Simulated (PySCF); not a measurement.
A run for PySCF: U-HF/6-31G* on AlH6N (SMILES N.[AlH3]), a point of a bond scan (R = 3.251 Å).

```python
from pyscf import gto, scf, dft, mp
from pyscf.data.elements import chemcore

mol = gto.M(
    atom='''
    Al   -0.64629367   -0.10850671    0.47668646
    H     0.06707896   -0.81536488    1.71784195
    H    -1.09282390    1.41419768    0.65274904
    H    -1.52516027   -1.02710612   -0.48912127
    N     1.00801484    0.16923634   -0.74348094
    H     0.17240460    1.62056095   -3.53001419
    H     1.44479821   -0.71874870   -0.97340799
    H     1.70493426    0.75017962   -0.28634659
    ''',
    basis='6-31g*',
    cart=True,
    charge=0, spin=0, verbose=3, max_memory=1800)
mf = scf.UHF(mol)
mf.conv_tol = 1e-8
mf.max_cycle = 100
mf.init_guess_breaksym = True
mf.kernel()
if not mf.converged:
    mf = mf.newton().run(mf.mo_coeff, mf.mo_occ)
for _ in range(4):
    mo, _, stable, _ = mf.stability(return_status=True)
    if stable:
        break
    mf.kernel(mf.make_rdm1(mo, mf.mo_occ))
```

Program output:

```
converged SCF energy = -299.508302256871  <S^2> = 4.3956815e-07  2S+1 = 1.0000009
<class 'pyscf.scf.uhf.UHF'> wavefunction has an internal instability
converged SCF energy = -299.696552025962  <S^2> = 1.0061589  2S+1 = 2.2415699
<class 'pyscf.scf.uhf.UHF'> wavefunction is stable in the internal stability analysis
```

The calculation finished and met its thresholds. Its determinant has ⟨S²⟩ = 1.01, a mixture of spin states.

Cost: about 1.7 core-seconds (a rough figure).
